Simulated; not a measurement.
The numbers below are computed, except where a source is named.
Species: Te4+. Configuration: [Kr] 4d10 5s2. Code: a radial shooting solver on a logarithmic mesh with Libxc functionals. Model: Dirac Kohn-Sham, SOGGA, spin-unpolarised, spherical densities, finite nucleus; Fermi nuclear charge, rms radius 4.7423 fm.

Unscreened Slater integrals over Kohn-Sham orbitals (hartree). Large and small components are both included.

| integral | value |
|---|---|
| F0(5s1/2,5s1/2) | 0.48200 |
| F0(5s1/2,4d5/2) | 0.58259 |
| G2(5s1/2,4d5/2) | 0.079416 |
| F0(5s1/2,4d3/2) | 0.58369 |
| G2(5s1/2,4d3/2) | 0.076997 |
| F0(5s1/2,4p3/2) | 0.59561 |
| G1(5s1/2,4p3/2) | 0.045894 |
| F0(4d5/2,4d5/2) | 0.93556 |
| F2(4d5/2,4d5/2) | 0.47338 |
| F4(4d5/2,4d5/2) | 0.31367 |
| F0(4d5/2,4d3/2) | 0.94104 |
| F2(4d5/2,4d3/2) | 0.47599 |
| G2(4d5/2,4d3/2) | 0.47556 |
| G4(4d5/2,4d3/2) | 0.31516 |
| F0(4d5/2,4p3/2) | 1.0018 |
| F2(4d5/2,4p3/2) | 0.50870 |
| G1(4d5/2,4p3/2) | 0.64741 |
| G3(4d5/2,4p3/2) | 0.40069 |
| F0(4d3/2,4d3/2) | 0.94663 |
| F2(4d3/2,4d3/2) | 0.47877 |
| F0(4d3/2,4p3/2) | 1.0086 |
| F2(4d3/2,4p3/2) | 0.51309 |
| G1(4d3/2,4p3/2) | 0.65337 |
| G3(4d3/2,4p3/2) | 0.40466 |
| F0(4p3/2,4p3/2) | 1.0845 |
| F2(4p3/2,4p3/2) | 0.56892 |

Cost: the run behind this needed 0.15 s on one thread (processor not recorded).
